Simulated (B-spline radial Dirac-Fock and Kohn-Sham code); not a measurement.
# 3p3/2 emission of Bk³⁺

System: berkelium as Bk³⁺, [Rn] 5f8, inside a Watson sphere of charge -3 and radius 2.7 Å (a model of the Madelung potential; inside it an electron's potential energy is raised by 16.0 eV).

Input file task.json (cfg lists n, l and occupation; rrms is the nuclear radius in fm):

```json
{"items": [{
  "Z": 97,
  "q": 3,
  "cfg": [[1, 0, 2], [2, 0, 2], [2, 1, 6], [3, 0, 2], [3, 1, 6], [3, 2, 10], [4, 0, 2], [4, 1, 6], [4, 2, 10], [4, 3, 14], [5, 0, 2], [5, 1, 6], [5, 2, 10], [5, 3, 8], [6, 0, 2], [6, 1, 6]],
  "A": 247,
  "rrms": 5.8153,
  "watson": [-3, 2.7],
  "do": ["binding", "quiet", "decay"],
  "holes": ["K", "L1", "L2", "L3", "M1", "M2", "M3", "M4", "M5", "N1", "N2", "N3", "N4", "N5", "N6", "N7"]
}]}
```

Command: `python xray_run.py task.json out`

Model: one-electron (LDA, Dirac) transition rates at Dirac-Fock energies. Program: an atomic code on a B-spline grid.

```csv
line,multipole,energy (eV),rate (s⁻¹),share (%)
M3-M4,E1,629.9,2.73e+11,0.0931
M3-M5,E1,855.6,6.62e+12,2.26
M3-N1,E1,3230.1,4.59e+13,15.7
M3-N2,E2,3416.8,1.67e+11,0.0569
M3-N3,E2,3730.6,1.42e+11,0.0484
M3-N4,E1,4025.6,2.14e+13,7.29
Mγ (M3-N5),E1,4082.2,1.58e+14,53.9
M3-N6,E2,4472.5,4.35e+11,0.148
M3-N7,E2,4487.4,2.59e+12,0.883
M3-O1,E1,4580.3,1.21e+13,4.13
M3-O4,E1,4850.8,4.97e+12,1.69
M3-O5,E1,4862.5,3.76e+13,12.8
M3-P1,E1,4929.8,2.52e+12,0.861
M3-O7,E2,4985.6,1.32e+11,0.0449
```

The listed lines hold 100.0 % of the radiative rate. The radiative width is 0.193 eV in the length form and 0.192 eV in the velocity form; the two differ because the transition energies are not eigenvalue differences of the potential that gave the orbitals.

Values without a named source are computed, but for edge energies of neutral atoms, which are taken from tables.
